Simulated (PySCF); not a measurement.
Predicted microwave data (PBE0/pcSseg-1 in PySCF (dipole) on a GFN2-xTB geometry, gas phase) for one isomer of C7H10F2:

```
Rotational constants : A = 2352, B = 1331, C = 979.6 MHz
Dipole components    : |μa| = 0.98 D, |μb| = 0.04 D, |μc| = 2.39 D
Inertial defect      : -78.69 u·Å²
κ                    : -0.49
```

**Question.** Which structure is it? (One computed conformer of each.)
A. `[CH2:1]=[CH:2][CH2:3][CH2:4]/[CH:5]=[CH:6]\[CH:7]([F:8])[F:9]` with C1–C2–C3–C4 120°, C2–C3–C4–C5 66°, C3–C4–C5–C6 -107°, C5–C6–C7–F8 -104°
B. `[CH2:1]=[CH:2][C@@H:3]([CH3:4])[C:5](=[CH2:6])[CH:7]([F:8])[F:9]` with C1–C2–C3–C4 120°, C2–C3–C5–C6 -107°, C3–C5–C7–F8 -174°
C. `[CH3:1][C:2]1=[CH:3][C@@H:4]([F:5])[CH2:6][CH2:7][C@H:8]1[F:9]` with C2–C3–C4–F5 -142°, C3–C4–C6–C7 51°, C4–C6–C7–C8 -64°, C6–C7–C8–F9 -77°

**Answer.** C. It is CC1=C[C@@H](F)CC[C@H]1F, an asymmetric top, point group C1. The candidates at the same level (rigid rotor, commonest isotopes):

| SMILES | A (MHz) | B (MHz) | C (MHz) | μa (D) | μb (D) | μc (D) | Δ (u·Å²) | point group | rotor |
| --- | --- | --- | --- | --- | --- | --- | --- | --- | --- |
| C=CCC/C=C\C(F)F | 2332 | 896.5 | 742.2 | 2.64 | 1.38 | 0.10 | -99.54 | C1 | asymmetric top |
| CC1=C[C@@H](F)CC[C@H]1F | 2352 | 1331 | 979.6 | 0.98 | 0.04 | 2.39 | -78.69 | C1 | asymmetric top |
| C=C[C@@H](C)C(=C)C(F)F | 2130 | 1165 | 938.9 | 2.21 | 0.47 | 0.73 | -132.69 | C1 | asymmetric top |

`C=C[C@@H](C)C(=C)C(F)F` has B 12 % too low; `C=CCC/C=C\C(F)F` has B 33 % too low. No structure here is proved a minimum.

Timing: 3 timed runs behind this (PBE0/pcSseg-1 NMR shielding; inputs of 19 atoms) needed 39 to 76 s of wall time each, on one thread of Arm Neoverse N1 or Arm Neoverse V2. The hosts were shared with other jobs.
